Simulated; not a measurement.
Species: the seaborgium ion Sg3+. Configuration: [Rn] 5f14 6d3.

All-electron calculation, scalar-relativistic Kohn-Sham, SCAN, spin-polarised, spherical densities, finite nucleus; open shells are filled with parallel spins first (spin-orbit coupling, left out, can overturn this in heavy ions); meta-GGA in the generalised Kohn-Sham scheme; Fermi nuclear charge, rms radius 5.97 fm (estimated from 0.836 A^(1/3) + 0.57 fm). Program: a radial shooting solver on a logarithmic mesh with Libxc functionals.

Energy parts (Ry):
part                        energy
total                  -80917.1353
kinetic                102520.4046
electron-nucleus      -211345.4854
Hartree                 29137.2514
exchange-correlation    -1229.3059

Orbitals (lengths in bohr, moments of r in powers of bohr; <r^-3> diverges for s and p1/2; r(max) is where P^2 peaks; r(90%) holds 90 % of the orbital's charge):
| orbital | occ. | eigenvalue (Ry) | <r^-3> | <r> | r(max) | r(90%) |
|---|---|---|---|---|---|---|
| 1s up | 1 | -12192.81 | - | 0.01087 | 0.006074 | 0.0205 |
| 1s down | 1 | -12192.81 | - | 0.01087 | 0.006074 | 0.0205 |
| 2s up | 1 | -2421.660 | - | 0.04556 | 0.03811 | 0.0718 |
| 2s down | 1 | -2421.656 | - | 0.04556 | 0.03811 | 0.0718 |
| 2p up | 3 | -1887.576 | 89290 | 0.04465 | 0.03431 | 0.0734 |
| 2p down | 3 | -1887.572 | 89290 | 0.04465 | 0.03431 | 0.0734 |
| 3s up | 1 | -641.2498 | - | 0.1183 | 0.1093 | 0.174 |
| 3s down | 1 | -641.2487 | - | 0.1183 | 0.1093 | 0.174 |
| 3p up | 3 | -497.0774 | 22960 | 0.1262 | 0.1160 | 0.189 |
| 3p down | 3 | -497.0758 | 22960 | 0.1262 | 0.1160 | 0.189 |
| 3d up | 5 | -398.6797 | 2177 | 0.1160 | 0.09583 | 0.179 |
| 3d down | 5 | -398.6764 | 2177 | 0.1160 | 0.09583 | 0.179 |
| 4s up | 1 | -179.1031 | - | 0.2530 | 0.2424 | 0.361 |
| 4s down | 1 | -179.0973 | - | 0.2530 | 0.2424 | 0.361 |
| 4p up | 3 | -132.2368 | 6497 | 0.2793 | 0.2664 | 0.402 |
| 4p down | 3 | -132.2326 | 6496 | 0.2793 | 0.2664 | 0.402 |
| 4d up | 5 | -94.56516 | 576.9 | 0.2885 | 0.2690 | 0.425 |
| 4d down | 5 | -94.55991 | 576.9 | 0.2885 | 0.2690 | 0.425 |
| 4f up | 7 | -58.08745 | 134.4 | 0.2763 | 0.2285 | 0.422 |
| 4f down | 7 | -58.08208 | 134.4 | 0.2763 | 0.2285 | 0.422 |
| 5s up | 1 | -45.04358 | - | 0.5068 | 0.4878 | 0.712 |
| 5s down | 1 | -45.02491 | - | 0.5069 | 0.4878 | 0.713 |
| 5p up | 3 | -29.80111 | 1752 | 0.5788 | 0.5521 | 0.819 |
| 5p down | 3 | -29.78802 | 1750 | 0.5789 | 0.5522 | 0.819 |
| 5d up | 5 | -16.45757 | 134.9 | 0.6601 | 0.6097 | 0.954 |
| 5d down | 5 | -16.44685 | 134.8 | 0.6598 | 0.6099 | 0.953 |
| 5f up | 7 | -4.26679 | 19.80 | 0.8620 | 0.7018 | 1.33 |
| 5f down | 7 | -4.23478 | 20.00 | 0.8557 | 0.7011 | 1.32 |
| 6s up | 1 | -8.68425 | - | 1.087 | 1.002 | 1.54 |
| 6s down | 1 | -8.61634 | - | 1.083 | 1.001 | 1.53 |
| 6p up | 3 | -5.05209 | 282.1 | 1.370 | 1.221 | 1.97 |
| 6p down | 3 | -4.93881 | 289.1 | 1.357 | 1.216 | 1.94 |
| 6d up | 3 | -2.22954 | 11.90 | 1.961 | 1.665 | 2.89 |

The highest occupied level is 6d up at -30.334 eV. The spin density at the nucleus is -78.35 e/bohr^3 (1s -0.85, 2s -1.44, 3s 0.68, 4s 7.61, 5s 3.35, 6s -87.70). Spin moment in Bohr magnetons: 3. Summed over all electrons, <r^2> = 51.40 bohr^2, which gives a Langevin (diamagnetic) susceptibility term of -40.7 x 10^-6 cm^3/mol. The electron density at the nucleus is 2.34e+07 e/bohr^3 (large components only).

Empty levels of this run are not shown, since the potential may be unsettled where no density lies.

The run behind this needed 0.32 s on one thread (processor not recorded).
